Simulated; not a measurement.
Consider the formal exchange of groups at a Ga–Zn bond: `[F][Zn][GaH2]` + `C=C(C)O` → `C/C(O)=[CH]/[GaH2]` + `[F][ZnH]`.

Computed with an electronic-structure code on PBE0-D4/def2-TZVP structures; ΔE is electronic, products minus reactants. CBS: MP2 limit from def2 TZ/QZ plus the TZ coupled-cluster correction, frozen cores. DFT in def2-TZVPP. B3LYP here is the variant with VWN-RPA as its local correlation; programs differ in this. For Ga outer-core shells are correlated without core-valence functions, which leaves a few kJ/mol of doubt a bond. Scalar relativity is left out up to krypton. Each species was taken in one conformer, which may not be the lowest.

```
             level  ΔE (kcal/mol)  difference from CCSD(T)/CBS
         r2SCAN-D4            7.0                         -1.2
               PBE            9.4                          1.2
            r2SCAN            7.4                         -0.8
             B3LYP           11.0                          2.8
     HF/def2-TZVPP           11.8                          3.6
    MP2/def2-TZVPP            4.8                         -3.4
SCS-MP2/def2-TZVPP            6.3                         -1.9
CCSD(T)/def2-TZVPP            6.4                         -1.8
     HF/def2-QZVPP           12.1                          3.9
      HF/CBS(def2)           12.2                          4.0
       CCSD(T)/CBS            8.2                            0
```

Largest T1 diagnostic among the species: 0.018.

The D4 term adds −2.0 kcal/mol with B3LYP and −1.1 kcal/mol with PBE0; it sums over pairs of atoms, weighted by their polarisabilities, and B3LYP, whose exchange is more repulsive, gets the larger term. In def2-TZVPP, CCSD(T) changes the Hartree–Fock value by −5.4 kcal/mol (the triples alone add −1.1 kcal/mol) and MP2 by −7.0 kcal/mol.

Wall times of runs on species here (3 to 12 atoms): PBE0-D4/def2-TZVPP single point (4 runs), 0.81 to 3.1 s each on 2 to 4 threads; PBE0-D4/def2-TZVP relaxation (4 runs), 4.9 to 25 s each on 2 to 4 threads; MP2/def2-QZVPP single point (2 runs), 12 to 23 s each on 4 threads; CCSD(T)/def2-TZVPP single point (2 runs), 44 s to 2.7 min each on 4 threads. They ran on various AMD EPYC, Arm Neoverse and Intel Xeon processors. The hosts were shared, so the times are rough. The program was a development build.
